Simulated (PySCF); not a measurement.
hexafluoroethane (C2F6), singlet, geometry from GFN2-xTB; SCAN/6-31G run with PySCF.

Starting point, a job that works:

Input for PySCF:
```python
from pyscf import gto, scf, dft

mol = gto.M(
    atom='''
F     1.404115   -0.282840   -1.021312
C     0.767125   -0.061688    0.122481
F     1.243441    1.055497    0.659089
F     1.026413   -1.068100    0.948818
C    -0.767125    0.061688   -0.122481
F    -1.026413    1.068100   -0.948818
F    -1.243441   -1.055497   -0.659089
F    -1.404115    0.282840    1.021312
''',
    basis='6-31g',
    charge=0,
    spin=0,
    verbose=4,
)

mf = dft.RKS(mol)
mf.xc = 'scan'
mf.kernel()
```

It converges to -674.90230 Eh.

Edit:
```diff
     charge=0,
-    spin=0,
+    spin=2,
 )
-mf = dft.RKS(mol)
+mf = dft.UKS(mol)
 mf.xc = 'scan'
```

Q: Predict the outcome of the edited job.

A: The spin was typed as 2, another state of the same parity. The run ends without an error, but with the wrong result: -674.52557 Eh against -674.90230 Eh for the correct input (236.4 kcal/mol). Signs: electrons (alpha, beta) 34, 32 in place of 33, 33; <S^2> 2.00 in place of 0.00.

Edit:
```diff
     atom='''
-F     1.404115   -0.282840   -1.021312
-C     0.767125   -0.061688    0.122481
-F     1.243441    1.055497    0.659089
-F     1.026413   -1.068100    0.948818
-C    -0.767125    0.061688   -0.122481
-F    -1.026413    1.068100   -0.948818
-F    -1.243441   -1.055497   -0.659089
-F    -1.404115    0.282840    1.021312
+F     1.40411511   -0.28283952   -1.02131229
+C     0.76712540   -0.06168844    0.12248110
+F     1.24344065    1.05549696    0.65908857
+F     1.24344065    1.05549696    0.65908857
+F     1.02641252   -1.06809983    0.94881838
+C    -0.76712540    0.06168844   -0.12248110
+F    -1.02641252    1.06809983   -0.94881838
+F    -1.24344065   -1.05549696   -0.65908857
+F    -1.40411511    0.28283952    1.02131229
 ''',
```

Q: What does the program do after this edit?

A: The line of atom 3 was pasted twice. The program stops before any SCF cycle: `RuntimeError: Electron number 75 and spin 0 are not consistent`.

Edit:
```diff
     spin=0,
+    unit='Bohr',
 )
```

Q: Predict the outcome of the edited job.

A: unit='Bohr' was typed over coordinates in ångström. The run ends without an error, but with the wrong result: -658.77354 Eh against -674.90230 Eh for the correct input (16.13 Eh). Signs: nuclear repulsion 872.92 Eh in place of 461.93 Eh.

Edit:
```diff
 mf = dft.RKS(mol)
-mf.xc = 'scan'
+mf.xc_code = 'scan'
 mf.kernel()
```

Q: What happens when this is run?

A: The functional was set on a name that is no attribute, so the default LDA ran. The run ends without an error, but with the wrong result: -670.64748 Eh against -674.90230 Eh for the correct input (4.25 Eh). Signs: functional in use LDA,VWN in place of scan.

Edit:
```diff
     atom='''
-F     1.404115   -0.282840   -1.021312
-C     0.767125   -0.061688    0.122481
-F     1.243441    1.055497    0.659089
-F     1.026413   -1.068100    0.948818
-C    -0.767125    0.061688   -0.122481
-F    -1.026413    1.068100   -0.948818
-F    -1.243441   -1.055497   -0.659089
-F    -1.404115    0.282840    1.021312
+F     1.40411511   -0.28283952   -1.02131229
+C     0.76712540   -0.06168844    0.12248110
+Ff     1.24344065    1.05549696    0.65908857
+F     1.02641252   -1.06809983    0.94881838
+C    -0.76712540    0.06168844   -0.12248110
+F    -1.02641252    1.06809983   -0.94881838
+F    -1.24344065   -1.05549696   -0.65908857
+F    -1.40411511    0.28283952    1.02131229
 ''',
```

Q: What happens when this is run?

A: The element symbol of atom 3 was typed as Ff. The program stops before any SCF cycle: `RuntimeError: Unsupported atom symbol FF`.
